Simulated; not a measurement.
Mulliken charges of C3H5ClSn, SMILES `C#C[CH](Cl)[SnH3]` from ωB97M-V/def2-TZVPP (PBE0-D4/def2-TZVP geometry).

| atom | x (Å) | y (Å) | z (Å) | charge (e) |
| --- | --- | --- | --- | --- |
| C1 | -1.691 | 1.656 | 0.590 | 0.008 |
| C2 | -1.110 | 0.604 | 0.584 | -0.267 |
| C3 | -0.364 | -0.618 | 0.541 | -0.343 |
| Cl4 | -1.341 | -1.982 | -0.109 | -0.104 |
| Sn5 | 1.404 | -0.383 | -0.718 | 0.479 |
| H6 | -2.216 | 2.582 | 0.605 | 0.239 |
| H7 | -0.050 | -0.921 | 1.540 | 0.195 |
| H8 | 0.849 | -0.001 | -2.278 | -0.062 |
| H9 | 2.250 | -1.862 | -0.691 | -0.069 |
| H10 | 2.352 | 0.874 | -0.061 | -0.077 |

Question: By hand: the dipole of these point charges (1 e Å = 4.8032 D).

Answer: Σ q r = (0.291, 0.585, -0.031) e Å, of length 0.654 e Å = 3.14 D.

Question: How does the dipole of the full density compare? (Estimate.)

Answer: Computed: (0.280, 0.215, 0.067) e Å, 1.73 D; the point charges give 1.82 times that, at 29° from its direction.

Point charges leave out the atoms' own dipoles, such as those of lone pairs, and Mulliken's split depends on the basis, so the two needn't agree.

Wall times of runs on this molecule (10 atoms): PBE0-D4/def2-TZVPP single point, 2.9 s; wB97M-V/def2-TZVPP single point, 11 s; PBE0-D4/def2-TZVP relaxation, 35 s. They ran on 4 threads of Arm Neoverse V2. The hosts were shared, so the times are rough. The program was a development build.
